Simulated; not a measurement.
A set of 12 reactions (redistribution), with CCSD(T)/CBS values in kJ/mol:

```tsv
reaction	ΔE
`C[Se][Ti]([F])([N](C)C)[N](C)C` + `[NH2][GeH2][OH]` → `C[Se][GeH2][OH]` + `C[N](C)[Ti]([NH2])([F])[N](C)C`	-2.7
`B[Si](O)(F)[SiH3]` + `C=NBF` → `C=NB[SiH3]` + `B[Si](O)(F)F`	-57.4
`[SiH3][SiH]1C=CS1` + `[CH3][Al]([OH])[F]` → `[OH][Al]([F])[SiH3]` + `C[SiH]1C=CS1`	-4.8
`[SiH3][CH2][GeH2][PH2]` + `C[SiH](N)O` → `C[SiH](O)P` + `[NH2][GeH2][CH2][SiH3]`	69.6
`[NH2][GaH][SeH]` + `CO[SiH]([SiH3])Cl` → `[GaH2][SeH]` + `CO[Si](N)([SiH3])Cl`	-23.0
`N[SiH2]S[SiH3]` + `[OH][GeH]([F])[F]` → `N[SiH2]S[SiH2]F` + `[OH][GeH2][F]`	-66.0
`NB(F)[SiH3]` + `FC[SiH2]F` → `NB(F)F` + `F[SiH2]C[SiH3]`	-285.9
`BCBC` + `B[S][GeH3]` → `CB[S][GeH3]` + `BCB`	2.7
`[NH2][Ti]([NH2])([OH])[OH]` + `O[C](F)(F)[GeH3]` → `[NH2][Ti]([OH])([OH])[OH]` + `N[C](F)(F)[GeH3]`	-52.8
`CO[SiH](O)O` + `[NH2][Ge][Br]` → `CO[SiH](O)Br` + `[NH2][Ge][OH]`	69.3
`[OH][Zr]([OH])([OH])[F]` + `C[Se][InH][Cl]` → `C[Se][Zr]([OH])([OH])[OH]` + `[F][InH][Cl]`	134.5
`N[SiH](F)[SiH2]O` + `CB(Cl)Cl` → `O[SiH2][SiH](F)Cl` + `CB(N)Cl`	-79.3
```

Isolated molecules relaxed with PBE0-D4/def2-TZVP; ΔE leaves out vibrations. CCSD(T)/CBS adds triple-zeta CCSD(T) − MP2 to the extrapolated MP2 energy (def2 sets, frozen cores). This one scheme is used for every species. DFT in def2-TZVPP. B3LYP here is the variant with VWN-RPA as its local correlation; programs differ in this. def2 core potentials past Kr. For Br, Ga, Ge, In, Se, Ti, Zr outer-core shells are correlated without core-valence functions, which leaves a few kJ/mol of doubt a bond. Scalar relativity is left out up to krypton. One conformer a species, not always the lowest.

Problem. Give the mean, mean absolute and largest difference (level minus CCSD(T)/CBS, kJ/mol) for: PBE-D4, B3LYP-D4, ωB97X-V, ωB97M-V, B2PLYP, r2SCAN, PBE0, B3LYP, HF/def2-TZVPP, SCS-MP2/def2-TZVPP, CCSD(T)/def2-TZVPP, SCS-MP2/def2-QZVPP, HF/CBS(def2), MP2/CBS(def2). (Best estimate.)

Solution. The calculation gave: 
```
             level  mean  mean absolute  largest
            PBE-D4   1.7            6.0     25.7
          B3LYP-D4   0.9            4.4     12.2
           ωB97X-V   0.3            4.7     12.5
           ωB97M-V  -0.7            3.1    -11.8
            B2PLYP   0.9            1.8      4.7
            r2SCAN  -0.2            3.0     -9.2
              PBE0   1.1            4.8     13.3
             B3LYP   1.4            5.1     16.7
     HF/def2-TZVPP  -0.3            7.2    -16.5
SCS-MP2/def2-TZVPP   0.3            2.6      6.9
CCSD(T)/def2-TZVPP   0.5            1.5      6.0
SCS-MP2/def2-QZVPP  -0.1            2.1      7.3
      HF/CBS(def2)  -0.6            6.9    -15.5
     MP2/CBS(def2)  -0.7            3.9    -15.5
```

The largest T1 diagnostic in the set is 0.024, for `[NH2][Ti]([NH2])([OH])[OH]` (customary mark 0.02).

CCSD(T)/CBS is a level of theory with its own doubt, and the functionals carry their triple-zeta basis error, so these figures describe this set and don't rank the functionals.

Wall-clock times of runs on species here (4 to 25 atoms): PBE-D4/def2-TZVPP single point (48 runs), 0.9 to 6 s each on 2 to 11 threads, plus one NVIDIA H100 GPU for 4 of the runs; B3LYP-D4/def2-TZVPP single point (48 runs), 1.3 to 9 s each on 2 to 11 threads, plus one NVIDIA H100 GPU for 4 of the runs; B97M-V/def2-TZVPP single point (34 runs), 2.5 to 14 s each on 2 to 11 threads, plus one NVIDIA H100 GPU for 3 of the runs; wB97M-V/def2-TZVPP single point (48 runs), 3.3 to 18 s each on 2 to 11 threads, plus one NVIDIA H100 GPU for 4 of the runs; PBE0-D4/def2-TZVP relaxation (48 runs), 4.7 s to 3.8 min each on 2 to 11 threads, plus one NVIDIA H100 GPU for 5 of the runs; PBE0-D4/def2-TZVP vibrational analysis (32 runs), 14 s to 3.7 min each on 2 to 4 threads, plus one NVIDIA H100 GPU for one of the runs. They ran on various AMD EPYC, Arm Neoverse and Intel Xeon processors (where recorded). Some hosts and some GPUs were shared, so the times are rough. The program was a development build.
